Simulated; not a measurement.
Results of a calculation; reference values are marked as such.
Minus the highest occupied eigenvalue as an estimate of the ionisation energy, Hf40+ to Hf59+. The LB94 potential has the -1/r tail that LDA and GGA lack but no energy functional. Level of theory: scalar-relativistic Kohn-Sham, LB94 model potential, spin-polarised, spherical densities, finite nucleus; open shells are filled with parallel spins first (spin-orbit coupling, left out, can overturn this in heavy ions); Fermi nuclear charge, rms radius 5.347 fm (a radial shooting solver on a logarithmic mesh with Libxc functionals).

species,configuration,HOMO,-e(HOMO) (eV),<r> (bohr),"IE, NIST (eV)",kind
Hf40+,[Ar] 3d10 4s2 4p2,4p up,1916.2,0.423,1963,theory
Hf41+,[Ar] 3d10 4s2 4p1,4p up,1971.4,0.420,2022,theory
Hf42+,[Ar] 3d10 4s2,4s,2182.5,0.407,2159,theory
Hf43+,[Ar] 3d10 4s1,4s up,2241.4,0.405,2219,semi-emp.
Hf44+,[Ar] 3d10,3d,3748.3,0.183,3741,theory
Hf45+,[Ar] 3d9,3d down,3870.6,0.182,3858,theory
Hf46+,[Ar] 3d8,3d down,3994.2,0.180,3984,theory
Hf47+,[Ar] 3d7,3d down,4118.9,0.179,4118,theory
Hf48+,[Ar] 3d6,3d down,4244.6,0.177,4246,theory
Hf49+,[Ar] 3d5,3d up,4398.4,0.176,4372,theory
Hf50+,[Ar] 3d4,3d up,4528.8,0.174,4573,theory
Hf51+,[Ar] 3d3,3d up,4660.4,0.173,4703,theory
Hf52+,[Ar] 3d2,3d up,4793.1,0.172,4846,theory
Hf53+,[Ar] 3d1,3d up,4926.7,0.170,4980,theory
Hf54+,[Ar],3p,5437.6,0.192,5350,theory
Hf55+,[Ne] 3s2 3p5,3p down,5557.5,0.191,5468,theory
Hf56+,[Ne] 3s2 3p4,3p down,5677.9,0.189,5595,theory
Hf57+,[Ne] 3s2 3p3,3p up,5817.6,0.189,5713,theory
Hf58+,[Ne] 3s2 3p2,3p up,5940.3,0.188,6149,theory
Hf59+,[Ne] 3s2 3p1,3p up,6063.5,0.187,6284,theory

Reference values: NIST Atomic Spectra Database (exp. = measured, semi-emp. = semi-empirical, theory = theoretical value adopted there). Open shells are spherical and high-spin; term and fine-structure splittings are not resolved. Spin-orbit splitting is averaged out at the scalar-relativistic level.

Timing: 20 timed runs behind this took 0.08 to 0.16 s of wall time each (median 0.11 s), on one thread (processor not recorded).
